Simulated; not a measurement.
Relaxation of BMe2(OEt) (C4H11BO) with RKS r2SCAN-D4/def2-SVP.

```sh
$ dft run in.yaml --threads 4 --pin off --events-out ev --progress --plain --max-ram 4787MiB
```

```yaml
crystal:
  periodic: [false, false, false]
  atoms:
    - {symbol: B, position_ang: [0.710520, 0.578090, 0.210920]}
    - {symbol: C, position_ang: [2.138120, 0.801080, 0.878510]}
    - {symbol: H, position_ang: [2.586470, 1.729350, 0.532660]}
    - {symbol: H, position_ang: [2.828900, -0.006030, 0.656660]}
    - {symbol: H, position_ang: [2.055040, 0.883290, 1.959570]}
    - {symbol: C, position_ang: [-0.452020, 1.657420, 0.420760]}
    - {symbol: H, position_ang: [-1.353500, 1.208230, 0.833910]}
    - {symbol: H, position_ang: [-0.736740, 2.112510, -0.527340]}
    - {symbol: H, position_ang: [-0.153300, 2.461190, 1.086820]}
    - {symbol: O, position_ang: [0.575690, -0.527690, -0.525920]}
    - {symbol: C, position_ang: [-0.592670, -0.943120, -1.196020]}
    - {symbol: C, position_ang: [-1.385360, -1.930750, -0.346030]}
    - {symbol: H, position_ang: [-1.220470, -0.081280, -1.449890]}
    - {symbol: H, position_ang: [-0.267950, -1.427180, -2.124330]}
    - {symbol: H, position_ang: [-2.266250, -2.263560, -0.888590]}
    - {symbol: H, position_ang: [-0.769500, -2.793040, -0.104310]}
    - {symbol: H, position_ang: [-1.696980, -1.458510, 0.582630]}
basis:
  gaussian: {orbitals: def2-SVP}
hamiltonian: {xc: r2scan, dispersion: d4}
scf: {lower_state_search: "off"}
output: {orbitals: {seedname: orbitals}}
relax: {f_tol: 0.02, max_steps: 100}
```

Run time 13 s (4 threads of Arm Neoverse V2 on a shared host).

Positions (Å) and forces (eV/Å) at steps 1, 2, 3, 4, 7 of 7:

```xyz
17
step=1 energy=-7043.1876 eV
B     0.711    0.578    0.211    0.380    1.261    0.864
C     2.138    0.801    0.879   -0.661   -0.350   -0.420
H     2.586    1.729    0.533    0.175    0.545   -0.146
H     2.829   -0.006    0.657    0.341   -0.418   -0.127
H     2.055    0.883    1.960   -0.086    0.121    0.567
C    -0.452    1.657    0.421    0.525   -0.639   -0.156
H    -1.353    1.208    0.834   -0.473   -0.218    0.147
H    -0.737    2.113   -0.527   -0.176    0.195   -0.463
H    -0.153    2.461    1.087    0.186    0.341    0.305
O     0.576   -0.528   -0.526    0.139   -0.830   -0.437
C    -0.593   -0.943   -1.196   -0.298   -0.297    0.312
C    -1.385   -1.931   -0.346    0.453    0.496   -0.396
H    -1.220   -0.081   -1.450   -0.148    0.241   -0.143
H    -0.268   -1.427   -2.124    0.007   -0.034   -0.237
H    -2.266   -2.264   -0.889   -0.410   -0.182   -0.196
H    -0.769   -2.793   -0.104    0.238   -0.394    0.121
H    -1.697   -1.459    0.583   -0.192    0.163    0.406
17
step=2 energy=-7043.2511 eV
B     0.732    0.585    0.215    0.068    0.546    0.377
C     2.150    0.799    0.886   -0.261   -0.132   -0.186
H     2.592    1.747    0.545    0.055    0.151   -0.020
H     2.854   -0.012    0.665    0.075   -0.084   -0.025
H     2.052    0.890    1.977   -0.019    0.042    0.148
C    -0.449    1.637    0.402    0.238   -0.191   -0.004
H    -1.363    1.170    0.799   -0.103   -0.053    0.027
H    -0.729    2.092   -0.560   -0.037    0.057   -0.116
H    -0.166    2.449    1.081    0.002    0.113    0.075
O     0.585   -0.531   -0.530    0.118   -0.478   -0.237
C    -0.604   -0.929   -1.188   -0.154   -0.113    0.115
C    -1.384   -1.924   -0.341    0.178    0.217   -0.157
H    -1.230   -0.054   -1.428   -0.038    0.059   -0.037
H    -0.301   -1.397   -2.137   -0.004    0.005   -0.066
H    -2.277   -2.264   -0.881   -0.117   -0.061   -0.045
H    -0.761   -2.796   -0.107    0.060   -0.104    0.035
H    -1.701   -1.462    0.602   -0.062    0.027    0.116
17
step=3 energy=-7043.2618 eV
B     0.740    0.583    0.221   -0.033    0.077   -0.041
C     2.150    0.799    0.887    0.006   -0.021   -0.012
H     2.587    1.759    0.554   -0.011   -0.022    0.011
H     2.864   -0.009    0.665   -0.004    0.020    0.013
H     2.047    0.891    1.983    0.009   -0.004   -0.014
C    -0.438    1.632    0.395   -0.015   -0.025    0.034
H    -1.365    1.157    0.762    0.014    0.025   -0.013
H    -0.699    2.094   -0.575    0.012   -0.005    0.016
H    -0.180    2.448    1.088   -0.010   -0.029   -0.026
O     0.591   -0.542   -0.535    0.062   -0.039    0.028
C    -0.612   -0.925   -1.182   -0.053    0.011    0.010
C    -1.383   -1.924   -0.339    0.005    0.012   -0.019
H    -1.237   -0.041   -1.406    0.012   -0.014    0.003
H    -0.327   -1.379   -2.147   -0.004    0.008    0.018
H    -2.283   -2.269   -0.874    0.014   -0.001    0.010
H    -0.755   -2.800   -0.112   -0.009    0.013    0.000
H    -1.701   -1.474    0.615    0.007   -0.008   -0.017
17
step=4 energy=-7043.2622 eV
B     0.742    0.588    0.215   -0.042   -0.050    0.027
C     2.151    0.798    0.885    0.021    0.025   -0.014
H     2.588    1.759    0.557    0.005   -0.008    0.009
H     2.866   -0.008    0.664   -0.009    0.009    0.000
H     2.045    0.888    1.981   -0.003   -0.005   -0.012
C    -0.439    1.630    0.393   -0.010    0.012   -0.003
H    -1.368    1.154    0.753    0.017    0.005   -0.010
H    -0.696    2.098   -0.576    0.003    0.005    0.008
H    -0.185    2.442    1.090   -0.001   -0.006   -0.008
O     0.593   -0.544   -0.533    0.028    0.008    0.009
C    -0.613   -0.923   -1.179   -0.019    0.004   -0.018
C    -1.383   -1.923   -0.338   -0.005   -0.002    0.007
H    -1.236   -0.038   -1.402    0.007   -0.008    0.006
H    -0.329   -1.377   -2.144   -0.001    0.003    0.002
H    -2.282   -2.270   -0.872    0.010    0.004    0.004
H    -0.754   -2.798   -0.111   -0.004    0.008   -0.001
H    -1.701   -1.474    0.616    0.003   -0.005   -0.006
17
step=7 energy=-7043.2631 eV
B     0.739    0.584    0.217    0.010    0.007   -0.010
C     2.151    0.804    0.878   -0.002   -0.002    0.008
H     2.569    1.783    0.585   -0.001   -0.002    0.001
H     2.878    0.017    0.625   -0.001    0.003   -0.001
H     2.052    0.848    1.978   -0.001    0.000   -0.008
C    -0.437    1.634    0.385   -0.016    0.005   -0.002
H    -1.393    1.167    0.678    0.011    0.013   -0.001
H    -0.632    2.147   -0.576    0.009   -0.014    0.017
H    -0.200    2.416    1.123   -0.006   -0.009   -0.004
O     0.591   -0.551   -0.524   -0.014   -0.004    0.000
C    -0.617   -0.929   -1.170    0.011    0.001   -0.004
C    -1.385   -1.931   -0.330    0.005   -0.001    0.003
H    -1.240   -0.043   -1.388   -0.002    0.003   -0.001
H    -0.335   -1.379   -2.137    0.001   -0.001   -0.001
H    -2.285   -2.277   -0.863   -0.002    0.000   -0.002
H    -0.756   -2.806   -0.106    0.002   -0.002    0.001
H    -1.701   -1.485    0.626   -0.004    0.003    0.004
```
